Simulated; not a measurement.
Isolated molecules relaxed with PBE0-D4/def2-TZVP; ΔE leaves out vibrations. CCSD(T)/CBS is the MP2 limit (def2-TZVPP, def2-QZVPP) plus CCSD(T) − MP2 in def2-TZVPP, frozen cores. DFT in def2-TZVPP. B3LYP here is the variant with VWN-RPA as its local correlation; programs differ in this. One conformer a species, not always the lowest.

`BS[SiH2]BC` + ethylmethylamine → `BN(C)CC` + `CB[SiH2]S`  (ligand exchange at a B–S bond)

```csv
level,ΔE (kcal/mol)
PBE-D4,-13.9
r2SCAN,-14.2
B3LYP,-14.9
CCSD/def2-TZVPP,-15.4
CCSD(T)/def2-TZVPP,-15.3
MP2/def2-QZVPP,-14.9
SCS-MP2/def2-QZVPP,-15.0
CCSD/CBS(def2),-15.3
```

(1) What does CCSD(T)/CBS give? (An estimate is asked.)

Largest T1 diagnostic among the species: 0.014.

Results:

(1) The program gave: -15.1 kcal/mol. The listed levels differ from it by 1.2, 0.9, 0.2, -0.3, -0.2, 0.2, 0.1, -0.2 kcal/mol.

In def2-TZVPP, CCSD(T) changes the Hartree–Fock value by −1.3 kcal/mol (the triples alone add +0.2 kcal/mol) and MP2 changes it by −1.0 kcal/mol.

CCSD(T)/CBS has its own doubt, a few kJ/mol and more with outer-core shells, so smaller differences from it don't rank the levels.

Wall times of runs on species here (11 to 15 atoms): PBE-D4/def2-TZVPP single point (4 runs), 2.2 to 12 s each; CCSD(T)/def2-TZVPP single point (4 runs), 2 to 14 min each. They ran on 2 to 4 threads of various Arm Neoverse and Intel Xeon processors (where recorded). Some hosts were shared, so the times are rough. The program was a development build.
